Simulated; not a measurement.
Task: Species: neutral oganesson. Configuration: [Rn] 5f14 6d10 7s2 7p6 (a chosen configuration; the ground configuration is not known). Calculated with a radial shooting solver on a logarithmic mesh with Libxc functionals: Dirac Kohn-Sham, PBE, spin-unpolarised, spherical densities, finite nucleus; Fermi nuclear charge, rms radius 6.14 fm (estimated from 0.836 A^(1/3) + 0.57 fm).

Spin-orbit splittings of the eigenvalues, e(l+1/2) - e(l-1/2), with zeta = 2 splitting/(2l+1) and mean radii in bohr:

| shell | occ. | splitting (eV) | zeta (eV) | <r> j=l-1/2 | <r> j=l+1/2 |
|---|---|---|---|---|---|
| 2p | 6 | 14770 | 9850 | 0.02738 | 0.04195 |
| 3p | 6 | 3606 | 2404 | 0.08867 | 0.1147 |
| 3d | 10 | 569.7 | 227.9 | 0.09740 | 0.1042 |
| 4p | 6 | 1046 | 697.3 | 0.2025 | 0.2492 |
| 4d | 10 | 157.8 | 63.13 | 0.2400 | 0.2518 |
| 4f | 14 | 47.23 | 13.49 | 0.2306 | 0.2361 |
| 5p | 6 | 311.2 | 207.5 | 0.4112 | 0.4998 |
| 5d | 10 | 42.11 | 16.84 | 0.5221 | 0.5467 |
| 5f | 14 | 9.791 | 2.797 | 0.6061 | 0.6202 |
| 6p | 6 | 74.39 | 49.59 | 0.8451 | 1.056 |
| 6d | 10 | 6.948 | 2.779 | 1.262 | 1.344 |
| 7p | 6 | ? | ? | 2.090 | 2.976 |

Estimate the 7p splitting.

Result: 9.137 eV (zeta = 6.091 eV).

Timing: the run behind this took 0.27 s (wall time) on one thread (processor not recorded).
